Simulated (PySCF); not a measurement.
H₅Cl₃Si₃ (SMILES Cl[SiH2][SiH2][SiH](Cl)Cl), singlet, at a GFN2-xTB geometry. Base run: CASSCF(2,3)/STO-3G run with PySCF.

The PySCF input:
```python
from pyscf import gto, scf, mcscf
import numpy

mol = gto.M(
    atom='''
Si    1.97973468   -0.14715330   -0.15203880
Cl    3.50828100   -1.44845312   -0.40944244
Si   -0.06256504   -1.27389569   -0.12161127
Si   -1.88126558    0.14695348    0.13575161
Cl   -1.71133228    1.15447728    1.89369234
Cl   -1.86756103    1.53890469   -1.34683734
H     2.25872859    0.56759309    1.09493159
H     2.08221938    0.82237543   -1.24428305
H    -0.27795889   -2.05785118   -1.34851351
H    -0.12207541   -2.27750174    0.95331425
H    -3.24316112   -0.38106934    0.13911520
''',
    basis='sto-3g',
    verbose=4,
)

mf = scf.RHF(mol)
mf.kernel()
mc = mcscf.CASSCF(mf, 3, 2)
mc.fix_spin_(ss=0.0)
mc.kernel()
occ = numpy.linalg.eigvalsh(mc.fcisolver.make_rdm1(mc.ci, mc.ncas, mc.nelecas))[::-1]
ss = mc.fcisolver.spin_square(mc.ci, mc.ncas, mc.nelecas)[0]
print('natural occupations', occ.round(4), ' <S^2>', round(ss, 4))
```

The base run was repeated with changes; each row names its change, and settings that it needs were set with it.

```csv
change,ΔE vs base (kcal/mol),natural occupations,<S^2> of the state,core-seconds (rough),outcome
base,0.000,1.98 0.02 0.00,0.00,6,converged
"active space = 2 electrons, 2 orbitals",0.515,1.98 0.02,0.00,4,converged
"active space = 6 electrons, 4 orbitals",0.129,2.00 2.00 1.98 0.02,0.00,10,converged
fix_spin_ = off,0.000,1.98 0.02 0.00,0.00,6,converged
orbitals = fixed (CASCI),[?],2.00 0.00 0.00,0.00,2,converged
solver = newton,0.000,1.98 0.02 0.00,0.00,5,converged
"active space = 6 electrons, 7 orbitals",[?],[?],0.00,20,converged
orbitals = fixed (CASCI); correction = SC-NEVPT2,-73.8,2.00 0.00 0.00,0.00,1,converged
start = MP2 natural orbitals,-0.291,1.98 0.02 0.00,0.00,5,converged
"active space = 10 electrons, 9 orbitals",-,-,-,-,not converged
state_average = 2 states,[?],-,-,4,converged
```

**Question.** Some entries are withheld; supply them.

**Answer.** 
- orbitals = fixed (CASCI), ΔE vs base (kcal/mol): 5.98
- active space = 6 electrons, 7 orbitals, ΔE vs base (kcal/mol): -19.75
- active space = 6 electrons, 7 orbitals, natural occupations: 1.98 1.98 1.97 0.03 0.02 0.02 0.00
- state_average = 2 states, ΔE vs base (kcal/mol): 5.25

Active orbitals are taken around the Fermi level unless the row says otherwise; CASSCF can end in different local minima, and two programs can end on different orbitals. State-averaged rows give the lowest state.
